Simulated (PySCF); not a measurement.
# AlAt: from constants to spectrum

RHF-CCSD(T) constants of AlAt, ¹Σ⁺ (singlet), closed shell (Al def2-SVP, At def2-SVP with ECP60; scalar-relativistic core potentials (PySCF 2.14); masses 26.9815 and 209.9871 u):

- ωe: 295.1 cm⁻¹
- ωexe: 0.856 cm⁻¹
- Be: 0.10057 cm⁻¹
- αe: 0.000432 cm⁻¹
- D (centrifugal): 4.67e-08 cm⁻¹
- De to Al + At: 3.43 eV

Estimate the standard entropy (1 bar) and heat capacity of the ideal gas at 1000 K, rigid rotor with B0 and harmonic oscillator at the fundamental.

Translation (Sackur–Tetrode, M = 236.97 u): 202.2 J/(mol K). Rotation: q = kT/(σB0) = 6930 with σ = 1, 81.8. Vibration: x = hcν0/kT = 0.422, 15.55. S° = 299.6 J/(mol K); Cp = 7R/2 + 8.19 = 37.3 J/(mol K).

Correlated steps freeze 9 core orbitals. Correlated levels converge slowly with the basis: in double zeta they bind strong bonds too weakly, by up to about 1 eV, and carry superposition errors of some tenths. These are scalar-relativistic numbers at best; spin–orbit coupling would shift them, the dissociation energy most. Where the molecule has an RHF reference, its open-shell atoms are computed with UHF.
